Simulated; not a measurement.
Results of a calculation; reference values are marked as such.
Task: Lr88+, configuration [Ne] 3s2 3p3. Level of theory: Dirac Kohn-Sham, PBE, spin-unpolarised, spherical densities, point nucleus; open shells are shared between the two j in proportion to 2j + 1 (a radial shooting solver on a logarithmic mesh with Libxc functionals). Some entries of the table are withheld. Estimate them.

orbital  occ.  eigenvalue (eV)  r(max) (bohr)  <1/r> (bohr^-1)
1s1/2       2        -162929.6       0.006448            154.9
2s1/2       2        -38762.29            (1)            40.62
2p1/2       2        -37875.21            (2)              (3)
2p3/2       4        -30887.43            (4)              (5)
3s1/2       2        -15449.29         0.1106              (6)
3p1/2       1        -15129.91         0.1012              (7)
3p3/2       2        -13213.80         0.1193              (8)

Result: 
(1) 2s1/2 r(max) (bohr): 0.04013
(2) 2p1/2 r(max) (bohr): 0.02754
(3) 2p1/2 <1/r> (bohr^-1): 40.29
(4) 2p3/2 r(max) (bohr): 0.03789
(5) 2p3/2 <1/r> (bohr^-1): 26.31
(6) 3s1/2 <1/r> (bohr^-1): 15.51
(7) 3p1/2 <1/r> (bohr^-1): 15.35
(8) 3p3/2 <1/r> (bohr^-1): 11.47

The run behind this needed 0.05 s of wall time on one thread (processor not recorded).
